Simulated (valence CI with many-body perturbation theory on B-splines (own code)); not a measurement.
Forbidden lines of No⁹⁷⁺

Computed by valence CI with perturbative core correlation (CI+MBPT): three valence electrons over a frozen Dirac-Fock core [He], a basis of 11 s, 11 p, 9 d, 7 f, 5 g, 2 h, 1 i functions for each j, with the one-electron correlation potential Σ1, the two-electron term Σ2, the three-electron term Σ3, Breit, model QED; selected CI, second order for the rest (own B-spline code, finite nucleus).

No measured spectrum was set against this ion. As an estimate, large intervals hold to a few tenths of a per cent, small ones and those within an open d or f shell to about a per cent.

Lines 1 to 33 of 33 in falling wavelength, among levels below 33047 eV, chosen from the decays that carry over 1 % of a level's rate. Wavelengths and rates use the calculated energies. Electric multipoles are in the length gauge, E1 and E2 with the static RPA response of the core. S is in atomic units (e²a₀⁴ for E2 and M2, e²a₀⁶ for E3), for M1 in squared Bohr magnetons. Weak lines are less certain than strong ones. Lines between different terms over intervals too small for the method are left out, as are lines whose strength nearly cancels. The highest levels of a list are the least certain.

Levels are named by their leading jj configuration (3d3/2^4 stands for four electrons in 3d with j = 3/2), which in mixed levels can hold well under half, so a name can repeat and another be missing. Letters in brackets count levels of one name in rising energy.

| λ vac (Å) | Upper | Lower | Type | A (s⁻¹) | S (a.u.) |
| --- | --- | --- | --- | --- | --- |
| 1.840 | (2s 2p1/2 2p3/2) J=3/2 [a] | (2s 2p1/2^2) J=1/2 | M1 | 1.50e+12 | 1.38e+00 |
| 1.829 | (2s 2p1/2 2p3/2) J=5/2 | (2s 2p1/2^2) J=1/2 | E2 | 3.88e+10 | 4.26e-06 |
| 1.806 | (2s 2p3/2^2) J=5/2 | (2s 2p1/2 2p3/2) J=5/2 | M1 | 1.24e+12 | 1.63e+00 |
| 1.801 | (2s^2 2p3/2) J=3/2 | (2s^2 2p1/2) J=1/2 | M1 | 1.31e+12 | 1.13e+00 |
| 1.801 | (2s^2 2p3/2) J=3/2 | (2s^2 2p1/2) J=1/2 | E2 | 5.08e+10 | 3.44e-06 |
| 1.707 | (2s 2p1/2 2p3/2) J=5/2 | (2s^2 2p1/2) J=1/2 | M2 | 8.44e+09 | 6.55e-07 |
| 0.7331 | (2s 2p1/2 3p1/2) J=1/2 [a] | (2s 2p1/2 2p3/2) J=3/2 [a] | E2 | 1.49e+13 | 5.65e-06 |
| 0.7312 | (2s^2 3p1/2) J=1/2 | (2s^2 2p3/2) J=3/2 | E2 | 1.92e+13 | 7.16e-06 |
| 0.7312 | (2s^2 3p1/2) J=1/2 | (2s^2 2p3/2) J=3/2 | M1 | 1.94e+12 | 5.63e-02 |
| 0.7311 | (2s 2p3/2 3p1/2) J=3/2 [a] | (2s 2p3/2^2) J=5/2 | E2 | 9.14e+12 | 6.81e-06 |
| 0.6581 | (2s 2p1/2 3p3/2) J=5/2 | (2s 2p1/2 2p3/2) J=3/2 [b] | E2 | 2.79e+12 | 1.85e-06 |
| 0.6537 | (2s 2p1/2 3p3/2) J=5/2 | (2s 2p1/2 2p3/2) J=5/2 | E2 | 6.07e+12 | 3.88e-06 |
| 0.6535 | (2s 2p1/2 3p3/2) J=3/2 [a] | (2s 2p1/2 2p3/2) J=3/2 [a] | E2 | 7.97e+12 | 3.39e-06 |
| 0.6528 | (2s^2 3p3/2) J=3/2 | (2s^2 2p3/2) J=3/2 | E2 | 1.09e+13 | 4.63e-06 |
| 0.6523 | (2s 2p1/2 3p3/2) J=5/2 | (2s 2p1/2 2p3/2) J=3/2 [a] | E2 | 1.16e+12 | 7.34e-07 |
| 0.4823 | (2s 2p1/2 4p3/2) J=5/2 | (2s 2p1/2 2p3/2) J=5/2 | E2 | 2.42e+12 | 3.39e-07 |
| 0.4823 | (2s 2p1/2 3p3/2) J=3/2 [a] | (2s 2p1/2^2) J=1/2 | E2 | 5.31e+12 | 4.95e-07 |
| 0.4818 | (2s^2 4p3/2) J=3/2 | (2s^2 2p3/2) J=3/2 | E2 | 4.63e+12 | 4.30e-07 |
| 0.4816 | (2s 2p1/2 3p3/2) J=5/2 | (2s 2p1/2^2) J=1/2 | E2 | 1.07e+13 | 1.48e-06 |
| 0.4791 | (2s^2 3p3/2) J=3/2 | (2s^2 2p1/2) J=1/2 | E2 | 1.41e+13 | 1.27e-06 |
| 0.4791 | (2s^2 3p3/2) J=3/2 | (2s^2 2p1/2) J=1/2 | M1 | 1.09e+12 | 1.78e-02 |
| 0.4756 | (2s^2 4f7/2) J=7/2 | (2s^2 2p3/2) J=3/2 | E2 | 5.01e+13 | 8.70e-06 |
| 0.4721 | (2s 2p1/2 3d3/2) J=3/2 [a] | (2s^2 2p1/2) J=1/2 | E2 | 2.50e+13 | 2.09e-06 |
| 0.4714 | (2s 2p1/2 3d3/2) J=5/2 | (2s^2 2p1/2) J=1/2 | E2 | 7.63e+13 | 9.52e-06 |
| 0.4711 | (2p1/2^2 3d3/2) J=3/2 | (2s 2p1/2^2) J=1/2 | E2 | 1.02e+14 | 8.45e-06 |
| 0.4638 | (2p1/2^2 3p3/2) J=3/2 | (2s^2 2p1/2) J=1/2 | E2 | 2.02e+13 | 1.55e-06 |
| 0.4629 | (2s 2p1/2 3d5/2) J=5/2 [b] | (2s^2 2p1/2) J=1/2 | E2 | 1.06e+14 | 1.21e-05 |
| 0.4628 | (2p1/2^2 3d5/2) J=5/2 | (2s 2p1/2^2) J=1/2 | E2 | 1.02e+14 | 1.16e-05 |
| 0.4627 | (2s 2p1/2 3d5/2) J=3/2 | (2s^2 2p1/2) J=1/2 | E2 | 1.11e+14 | 8.39e-06 |
| 0.3817 | (2s 2p1/2 4p3/2) J=5/2 | (2s 2p1/2^2) J=1/2 | E2 | 5.22e+12 | 2.27e-07 |
| 0.3801 | (2s^2 4p3/2) J=3/2 | (2s^2 2p1/2) J=1/2 | E2 | 6.48e+12 | 1.84e-07 |
| 0.3773 | (2s^2 4f5/2) J=5/2 | (2s^2 2p1/2) J=1/2 | E2 | 3.67e+13 | 1.50e-06 |
| 0.3758 | (2s 2p1/2 4d3/2) J=5/2 | (2s^2 2p1/2) J=1/2 | E2 | 1.73e+13 | 6.93e-07 |

Run time: the calculation behind this took 99 s of wall time on one thread of Arm Neoverse V2. The host was shared with other jobs, which can slow a run.
